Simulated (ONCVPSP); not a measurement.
**How hard is this Md ONCV potential?**

* Element: mendelevium (Md)
* Generator: ONCVPSP 4.0.1
* Type: optimised norm-conserving Vanderbilt (ONCV)
* Functional: LDA (Perdew-Zunger)
* Relativity: scalar-relativistic
* Frozen core: [Rn]
* Valence charge: 15
* Reference configuration: 5f13 7s2
* Partial waves: 7s: rc 3.30 bohr, ncon 4, nbas 7, qcut 2.1 1/bohr, 2 projectors, debl 3.6 Ha; p scattering state at 0.06 Ha: rc 3.60 bohr, ncon 3, nbas 8, qcut 2.1 1/bohr, 1 projector; d scattering state at 0.06 Ha: rc 3.00 bohr, ncon 4, nbas 8, qcut 3.3 1/bohr, 2 projectors, debl 1.8 Ha; 5f: rc 0.90 bohr, ncon 4, nbas 8, qcut 11.3 1/bohr, 2 projectors, debl 3.9 Ha
* Local potential: polynomial inside 0.60 bohr (lpopt 5, dvloc0 0 Ha)
* Core correction: none

In the p channel the program set the typed energies aside and used 0.050 Ha. In the d channel the program set the typed energies aside and used 0.050, 1.850 Ha.

Problem. For each optimised wave give the share of its norm inside rc, the residual kinetic energy above qcut (Ha) and the cutoffs (Ha) for errors of 10, 1, 0.1 and 0.01 mHa per electron.

Solution.

```
         wave  norm inside rc  residual KE  10 mHa  1 mHa  0.1 mHa  0.01 mHa
           7s           0.419      1.1e-03     1.3    2.5      8.6      11.1
s projector 2           0.155      5.6e-01    13.2   16.2     19.7      27.9
p projector 1           0.318      2.9e-05     0.6    1.4      1.9       3.5
d projector 1           0.081      1.4e-04     2.5    4.2      5.9      22.1
d projector 2           0.180      9.5e-03     5.4    9.7     27.9      33.4
           5f           0.423      2.6e-02    84.3  297.8    344.7     456.4
f projector 2           0.052      9.6e-03    63.7   83.2    197.8     405.4
```

The occupied waves need 298 Ha and 345 Ha for 1 and 0.1 mHa. Note: ghosts flagged at negative energy: s at -1410.5 eV, s at -304.6 eV, p at -1094.8 eV, p at -249.8 eV, d at -488.4 eV (a further GHOST(-) flag falls on a real empty level of the atom); GHOST(+) flagged for p at 2.81 eV, s at 62.4 eV, d at 99.5 eV. A true bound ghost makes a file unfit for plane-wave use. Its largest configuration-test error is -468 meV.

Cost: the ONCVPSP run behind this took 7.1 s of wall time on one thread (processor not recorded).
